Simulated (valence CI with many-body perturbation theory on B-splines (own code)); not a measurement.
## From CI to CI+MBPT in Pa8+

Computed by configuration interaction combined with many-body perturbation theory (CI+MBPT): five valence electrons over a frozen Dirac-Fock core [Xe] 4f14 5d10, a basis of 7 s, 7 p, 7 d, 7 f, 4 g, 2 h functions for each j, with the one-electron correlation potential Σ1, the two-electron term Σ2, the three-electron term Σ3, Breit, model QED; selected CI, second order for the rest, scaled by the run's own slope (own B-spline code, finite nucleus).

No measured levels were compared; by estimate levels hold to about 250 cm⁻¹ or 0.2 % of their energy and the worst to 1 %, as in measured heavy ions of charge 2 to 7; those with d or f electrons hold less well. Core correlation moves these levels by up to 23000 cm⁻¹, and in measured spectra 5 to 20 % of such shifts remained as error; rates that hang on mixing are uncertain with them. Among the levels kept, up to 890 cm⁻¹ of a level comes from second order outside the variational space, and about a tenth of that is noise between levels of different J, which matters for small intervals.

Each rung adds one term. CI alone is the Dirac-Coulomb CI over the frozen core; QED comes last and gives the full result, which names the levels. Energies are above (6s^2 6p1/2^2 6p3/2) J=3/2 on the same rung, in eV. A blank means that the level has no clear partner on that rung.

Levels are named by their leading jj configuration (3d3/2^4 stands for four electrons in 3d with j = 3/2), which in mixed levels can hold well under half, so a name can repeat and another be missing. Letters in brackets count levels of one name in rising energy.

| Level | CI alone |
| --- | --- |
| (6s^2 6p1/2 6p3/2^2) J=3/2 | 9.389 |
| (6s^2 6p1/2 6p3/2^2) J=5/2 | 10.374 |
| (5f5/2 6s^2 6p1/2^2) J=5/2 | 13.091 |
| (5f7/2 6s^2 6p1/2^2) J=7/2 | 14.080 |
| (6s^2 6p1/2 6p3/2^2) J=1/2 | 12.412 |
| (5f5/2 6s^2 6p1/2 6p3/2) J=7/2 [a] | 21.770 |
| (5f5/2 6s^2 6p1/2 6p3/2) J=5/2 [a] | 22.023 |
| (5f5/2 6s^2 6p1/2 6p3/2) J=9/2 | 22.825 |
| (5f7/2 6s^2 6p1/2 6p3/2) J=7/2 [a] | 22.856 |
| (5f7/2 6s^2 6p1/2 6p3/2) J=9/2 [a] | 23.227 |
| (5f7/2 6s^2 6p1/2 6p3/2) J=5/2 [a] | 23.407 |
| (5f5/2 6s^2 6p1/2 6p3/2) J=5/2 [b] | 23.820 |
| (5f7/2 6s^2 6p1/2 6p3/2) J=7/2 [b] | 24.068 |
| (5f7/2 6s^2 6p1/2 6p3/2) J=11/2 | 24.166 |
| (5f5/2 6s^2 6p1/2 6p3/2) J=1/2 | 24.703 |
| (5f5/2 6s^2 6p1/2 6p3/2) J=7/2 [b] | 24.751 |

(1) What do these energies become with core correlation, Breit and QED?

(2) How does the ionisation energy move along the ladder, and which term matters most?

## Answers

(1) (6s^2 6p1/2 6p3/2^2) J=3/2 9.808 (+0.4193); (6s^2 6p1/2 6p3/2^2) J=5/2 10.358 (-0.0168); (5f5/2 6s^2 6p1/2^2) J=5/2 11.669 (-1.4223); (5f7/2 6s^2 6p1/2^2) J=7/2 12.361 (-1.7182); (6s^2 6p1/2 6p3/2^2) J=1/2 12.658 (+0.2467); (5f5/2 6s^2 6p1/2 6p3/2) J=7/2 [a] 20.499 (-1.2710); (5f5/2 6s^2 6p1/2 6p3/2) J=5/2 [a] 20.692 (-1.3305); (5f5/2 6s^2 6p1/2 6p3/2) J=9/2 21.549 (-1.2762); (5f7/2 6s^2 6p1/2 6p3/2) J=7/2 [a] 21.598 (-1.2579); (5f7/2 6s^2 6p1/2 6p3/2) J=9/2 [a] 21.920 (-1.3074); (5f7/2 6s^2 6p1/2 6p3/2) J=5/2 [a] 22.112 (-1.2951); (5f5/2 6s^2 6p1/2 6p3/2) J=5/2 [b] 22.391 (-1.4285); (5f7/2 6s^2 6p1/2 6p3/2) J=7/2 [b] 22.739 (-1.3289); (5f7/2 6s^2 6p1/2 6p3/2) J=11/2 22.893 (-1.2731); (5f5/2 6s^2 6p1/2 6p3/2) J=1/2 23.208 (-1.4947); (5f5/2 6s^2 6p1/2 6p3/2) J=7/2 [b] 23.313 (-1.4384).

(2) CI alone 111.96, + Σ1 113.58, + Σ2 113.14, + Σ3 113.06, + Breit 113.01, + QED 113.01 eV. The largest step is Σ1, 1.62 eV. NIST lists 111 ± 2.2 eV (theoretical).

Timing: the calculation behind this took 15 min of wall time on one thread of Intel Xeon at 2.3 GHz. The host was shared with other jobs.
